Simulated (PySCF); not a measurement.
# Static response to an electric field

C6H5N.
Geometry (GFN2-xTB, Å), atoms numbered from 1 in this order:
```xyz
12
C6H5N angstrom
C      2.954   -0.455   -0.253
C      1.683   -0.175   -0.115
C      0.463    0.089    0.014
C     -0.822    0.378    0.149
C     -1.933   -0.595   -0.117
C     -1.189    1.674    0.565
N     -1.503    2.726    0.902
H      3.284   -1.431   -0.573
H      3.715    0.282   -0.052
H     -1.530   -1.555   -0.431
H     -2.588   -0.207   -0.898
H     -2.533   -0.732    0.783
```

Level: wB97X-D/def2-SVPD (PySCF), static field, nuclei fixed, core orbitals frozen in the response. The polarisability tensor in these axes (au):

```
x   144.26 -27.23 -12.04
y   -27.23  76.68   9.93
z   -12.04   9.93  51.55
```

Problem. Diagonalise the tensor; give its mean and Δα, where Δα² is half the sum of the squared differences of the eigenvalues.

Solution. Principal values 48.02, 68.54 and 155.94 au; mean 90.83 au = 13.46 Å³ = 14.98 × 10⁻⁴⁰ C²·m²/J; Δα = 99.26 au (109 % of the mean).

Problem. What is the dipole moment, and where does it point?

Solution. (1.66, -3.92, -1.29) D, 4.45 D in size, pointing from the negative to the positive side. Measured along this direction, the outermost atoms are N7 at the negative end and H8 at the positive end.

Problem. What would n − 1 = 2πNα be for an ideal gas of these molecules at 500 K and 1 atm, electronic part alone?

Solution. N = p/kT = 1.4678 × 10¹⁹ cm⁻³, so n − 1 = 2π × N × 13.46 × 10⁻²⁴ cm³ = 1241 × 10⁻⁶ at long wavelengths, for an ideal gas.

Problem. In TDDFT the mean static polarisability is Σ f/ω² over all singlet excitations (ω in hartree). How much of it do the 8 lowest give? Their energies (eV) and oscillator strengths: 4.00, 0.0001; 4.87, 0.6601; 5.63, 0.0002; 6.19, 0.0001; 6.95, 0.0077; 7.02, 0.0170; 7.36, 0.0004; 7.47, 0.0056.

Solution. They add up to 21.11 au, 23.2 % of the 90.83 au; the largest single term is 20.65 au, from the state at 4.87 eV. Terms in order: 0.01, 20.65, 0.00, 0.00, 0.12, 0.25, 0.00, 0.07 au. Higher excitations give the rest. The strengths listed sum to 0.691.

Problem. Find the Langevin capture rate constant for H3+ (3.023 u) meeting this molecule (91.042 u), k = 2.342 × 10⁻⁹ cm³/s × √(α in Å³ / reduced mass in u).

Solution. The reduced mass is 2.93 u, so k = 5.02 × 10⁻⁹ cm³/s. The formula leaves out the permanent dipole, which adds to the capture rate.

Problem. In a dilute gas of rigid molecules at 350 K, how does the orientational term μ²/3kT compare with the electronic polarisability?

Solution. In Gaussian units μ²/3kT = 136.59 Å³ against 13.46 Å³, a ratio of 10.15; the Debye molar polarisation (4π/3)N_A(α + μ²/3kT) is 378.5 cm³/mol, leaving out the vibrational part.

Isolated species at its GFN2-xTB geometry, gas phase.

These values come from a run that also computed excited states. Hardware: one thread, Arm Neoverse V2 (aarch64), shared host with 96 logical CPUs at a one-minute load of 38. Cost: 22 s wall, 0.75 GiB resident at most.
